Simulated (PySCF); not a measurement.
A PySCF script (with the pyscf-properties extension) for the NMR shieldings of `CC[Si@H]([SeH])C(C)C`, C5H14SeSi, on a GFN2-xTB geometry:

```python
import basis_set_exchange as bse
import numpy as np
from pyscf import gto, dft
from pyscf.prop import nmr

atoms = """
C     2.555812    0.573357    0.667766
C     1.857937    0.285255   -0.653852
Si    0.325755   -0.825959   -0.439553
Se   -0.663018   -1.106799   -2.505832
C    -1.033273   -0.095511    0.692520
C    -2.242555   -1.024021    0.713022
C    -1.450165    1.302776    0.244294
H     1.899402    1.123255    1.337483
H     3.454353    1.166655    0.509073
H     2.841867   -0.352963    1.159731
H     2.558398   -0.207214   -1.330277
H     1.577585    1.226358   -1.129629
H     0.727164   -2.158944    0.037820
H     0.548757   -1.051386   -3.262326
H    -0.636291   -0.028822    1.710258
H    -3.027391   -0.623973    1.352948
H    -1.970986   -2.012056    1.077788
H    -2.649914   -1.132973   -0.293138
H    -1.828051    1.274801   -0.777088
H    -2.241504    1.689024    0.885183
H    -0.612802    1.996082    0.283190
"""
names = dict.fromkeys(["C", "Si", "Se", "H"], "pcSseg-1")
basis = {el: gto.basis.parse(bse.get_basis(n, elements=[el], fmt="nwchem")) for el, n in names.items()}
mol = gto.M(atom=atoms, basis=basis, charge=0, verbose=0)
mf = dft.RKS(mol, xc="PBE0")
mf.grids.level = 2
mf.grids.alignment = dft.numint.BLKSIZE   # the property module wants whole blocks of grid points
mf.conv_tol = 1e-9
mf.kernel()

calc = nmr.RKS(mf)   # GIAO
C = mf.mo_coeff
Co = C[:, mf.mo_occ > 0]
resp = mf.gen_response(singlet=True, hermi=2)
def vind(x):   # induced exchange potential for any number of trial vectors
    d = np.einsum("pi,xij,qj->xpq", C, 2 * x.reshape(-1, C.shape[1], Co.shape[1]), Co, optimize=True)
    return np.einsum("xpq,pi,qj->xij", resp(d - d.transpose(0, 2, 1)), C, Co, optimize=True).ravel()
mo1, _ = nmr.rhf.solve_mo1(calc, with_cphf=vind)
sigma = calc.kernel(mo1)
for i, s in enumerate(sigma):   # ppm
    print("%2d %-2s %9.2f" % (i, mol.atom_pure_symbol(i), np.trace(s) / 3))
```

Question: What does it print?

Answer: 
```
 0 C     177.05
 1 C     172.77
 2 Si    337.71
 3 Se   2276.90
 4 C     171.21
 5 C     166.36
 6 C     168.98
 7 H      30.78
 8 H      30.33
 9 H      30.77
10 H      30.89
11 H      30.64
12 H      26.57
13 H      32.37
14 H      30.47
15 H      30.52
16 H      30.45
17 H      30.82
18 H      30.32
19 H      30.69
20 H      30.61
```

These numbers come from an equivalent density-fitted implementation of the same equations, which agrees with the script to about 0.01 ppm for H and up to a few tenths of a ppm for heavy atoms, so last digits may differ.

Relativistic effects, spin–orbit coupling among them, are left out; they matter for Se and for the light atoms bonded to it.

Size and cost of the density-fitted run: 220 basis functions, 57 s wall time on 1 thread of an Arm Neoverse V1, shared host; peak memory 0.93 GiB.
